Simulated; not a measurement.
Basis sets compared for Ru(dmbd)(CO)3 (C₉H₁₀O₃Ru). Total charge 0; singlet. Geometry PBE-D4/def2-SVP. The program on 4 threads of Arm Neoverse V1 on a shared host; times are rough, and most runs start from earlier orbitals.

```xyz
23

Ru    0.2873   -1.1638    0.3974
C    -1.7036   -0.2521    0.6837
C    -0.7811    0.7789    0.2463
C    -0.5334    2.0141    1.0739
C    -0.0976    0.5230   -0.9972
C     0.9234    1.4686   -1.5764
C    -0.4213   -0.7322   -1.6492
H    -2.1118   -0.1474    1.7017
H    -1.1973    2.8355    0.7268
H    -0.7723    1.8285    2.1388
H     0.5098    2.3769    1.0106
H     0.4124    2.2327   -2.2016
H     1.6315    0.9284   -2.2338
H     1.5069    2.0037   -0.8036
H     0.2040   -1.0144   -2.5114
H    -2.4103   -0.6985   -0.0337
H    -1.4721   -1.0498   -1.7406
C     2.0915   -1.4649   -0.1537
O     3.1806   -1.6348   -0.5217
C    -0.3258   -2.9705    0.4323
O    -0.7490   -4.0511    0.4222
C     0.7792   -0.9737    2.2335
O     1.0490   -0.8370    3.3556
```

In the def2 sets Ru takes a core potential; there is no spin–orbit coupling.

Binding counts from free atoms (Ru quintet, C triplet, H doublet, O triplet) in the same basis, without a counterpoise term.

```json
{"level": "PBE-D4/def2-SVP", "functions": "249", "energy (Eh)": "-668.6258", "HOMO (eV)": "-5.60", "LUMO (eV)": "-1.67", "binding per atom (eV)": "5.14", "wall time": "6 s"}
{"level": "PBE0-D4/def2-SVP", "functions": "249", "energy (Eh)": "-668.5773", "HOMO (eV)": "-6.58", "LUMO (eV)": "-0.75", "binding per atom (eV)": "4.95", "wall time": "11 s"}
```

Question: Estimate the rows for PBE-D4/def2-TZVP, PBE0-D4/def2-TZVP (with forces).

Answer: 
```json
{"level": "PBE-D4/def2-TZVP", "functions": "472", "energy (Eh)": "-669.2942", "HOMO (eV)": "-5.71", "LUMO (eV)": "-1.82", "binding per atom (eV)": "5.07", "wall time": "13 s"}
{"level": "PBE0-D4/def2-TZVP (with forces)", "functions": "472", "energy (Eh)": "-669.2413", "HOMO (eV)": "-6.63", "LUMO (eV)": "-0.86", "binding per atom (eV)": "4.89", "wall time": "42 s"}
```
